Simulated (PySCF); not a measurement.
How the method moves the HOMO and LUMO of `C=CC#[C][GaH2]`

Compound: C4H5Ga.
Geometry (PBE0-D3(BJ)/def2-SVP, Å), atoms numbered from 1 in this order:
```xyz
10
C4H5Ga angstrom
C     -2.2883    0.9080    0.1204
C     -1.5919   -0.2356    0.2139
C     -0.1737   -0.3023    0.2692
C      1.0496   -0.3850    0.3177
Ga     2.9547   -0.4998    0.4010
H     -1.7860    1.8778    0.0796
H     -3.3802    0.8971    0.0847
H     -2.1268   -1.1925    0.2536
H      3.6051   -1.8984    0.6596
H      3.7880    0.8095    0.2080
```

Basis pcSseg-2 throughout (PySCF), one geometry. Geometry: PBE0-D3(BJ)/def2-SVP; no solvent, vibrations or thermal averaging. The calculation is non-relativistic, for gallium too.

Question: How do the orbital energies, the gap and the dipole change with the method?

Answer: 
```
   method                    kind  HOMO (eV)  LUMO (eV)  gap (eV)  μ (D)  SCF cycles
     BLYP                     GGA      -6.08      -2.86      3.22   1.17          16
    B97-D                     GGA      -6.17      -2.85      3.31   1.15          14
     OPBE                     GGA      -6.20      -2.71      3.49   1.02          14
      KT3                     GGA      -6.21      -2.87      3.33   1.07          14
      KT2                     GGA      -6.24      -3.01      3.23   1.17          14
      PBE                     GGA      -6.26      -2.96      3.30   1.14          15
     BP86                     GGA      -6.35      -3.05      3.29   1.16          15
      LDA                     LDA      -6.47      -3.22      3.24   1.14          16
    B97-2           global hybrid      -6.97      -2.16      4.81   1.06          12
    B3LYP           global hybrid      -7.01      -2.40      4.61   1.08          13
     PBE0           global hybrid      -7.22      -2.16      5.06   1.06          12
 mPW1PW91           global hybrid      -7.23      -2.16      5.06   1.05          12
BHandHLYP           global hybrid      -8.02      -1.35      6.68   1.03          13
CAM-B3LYP  range-separated hybrid      -8.42      -1.25      7.17   0.98          12
  wB97X-D  range-separated hybrid      -8.96      -0.55      8.40   1.02          13
       HF            Hartree–Fock      -9.27       0.71      9.98   1.10          12
  LC-wPBE  range-separated hybrid      -9.74      -0.14      9.60   0.90          13
```

The HOMO spans 3.66 eV, from BLYP down to LC-wPBE, and the gap runs from 3.22 eV (BLYP) to 9.98 eV (HF). Over the methods BLYP (0 %), B97-D (0 %), OPBE (0 %), KT3 (0 %), KT2 (0 %), PBE (0 %), BP86 (0 %), LDA (0 %), B97-2 (21 %), B3LYP (20 %), PBE0 (25 %), mPW1PW91 (25 %), BHandHLYP (50 %), HF (100 %), a straight line through the gap against the share of exact exchange rises by 0.67 eV for each 10 % (correlation coefficient 0.999). The dipole ranges from 0.90 D (LC-wPBE) to 1.17 D (KT2). This basis has no diffuse functions.

Time and hardware: 17 timed runs behind this (inputs of 10 atoms) took 20 to 50 s of wall time each (median 37 s), on one thread of Arm Neoverse V2. Among them: HF/pcSseg-2 NMR shielding, 20 s; B97-2/pcSseg-2 NMR shielding, 31 s; BHandHLYP/pcSseg-2 NMR shielding, 34 s; B97-D/pcSseg-2 NMR shielding, 37 s; BLYP/pcSseg-2 NMR shielding, 40 s; LC-wPBE/pcSseg-2 NMR shielding, 50 s. This isn't a like-for-like benchmark. The hosts were shared with other jobs.
